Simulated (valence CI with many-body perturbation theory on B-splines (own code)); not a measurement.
# Ac⁸⁺: key properties

Method: valence CI with perturbative core correlation (CI+MBPT): three valence electrons over a frozen Dirac-Fock core [Xe] 4f14 5d10, a basis of 8 s, 8 p, 9 d, 9 f, 6 g, 3 h, 2 i functions for each j, with the one-electron correlation potential Σ1, the two-electron term Σ2, the three-electron term Σ3, Breit, model QED; selected CI, second order for the rest, scaled by the run's own slope (own B-spline code, finite nucleus).

No measured spectrum was set against this ion. As an estimate, levels hold to about 250 cm⁻¹ or 0.2 % of their energy and the worst to 1 %, as in measured heavy ions of charge 2 to 7; those with d or f electrons hold less well. Core correlation moves these levels by up to 16000 cm⁻¹, and in measured spectra 5 to 20 % of such shifts remained as error; rates that hang on mixing are uncertain with them. The list stops below the first excitations out of the core.

Levels are named by their leading jj configuration (3d3/2^4 stands for four electrons in 3d with j = 3/2), which in mixed levels can hold well under half, so a name can repeat and another be missing.

Rates and lifetimes use the calculated energies. Strong lines usually hold to 10 to 20 %, long lifetimes can be off by a factor of two.

Question: What is the ground level?

Answer: (6s^2 6p1/2) J=1/2, composition 99 % 6s2.6p 2P°, g = 0.665.

Question: Name the longest-lived excited levels whose lifetime is computed, and their main decay.

Answer: (5f7/2 6s^2) J=7/2 at 190810 cm⁻¹ lives 320 μs, mostly by E2 to (6s^2 6p3/2) J=3/2; (5f7/2 6s 6p3/2) J=11/2 at 387760 cm⁻¹ lives 294 μs, mostly by M1 to (5f7/2 6s 6p1/2) J=9/2; (6s^2 6p3/2) J=3/2 at 75617 cm⁻¹ lives 234 μs, mostly by M1 to (6s^2 6p1/2) J=1/2.

Question: What is the ionisation energy?

Answer: 115.15 eV; NIST lists 113.9 ± 2.2 eV (theoretical).

Question: How well does LS coupling describe the low levels?

Answer: Among the lowest 20 levels the leading LS term, summed over configurations, holds 71 % on average. For single configurations the figures are 68 % in LS and 84 % in jj coupling. Terms mix most in the J = 7/2 level at 318970 cm⁻¹, where the leading one holds 36 %.

Question: Where does the other parity begin?

Answer: At (6s 6p1/2^2) J=1/2, 140090 cm⁻¹.

The run behind this took 2.7 min on one thread of Intel Xeon at 2.3 GHz. The host was shared with other jobs, which can slow a run.
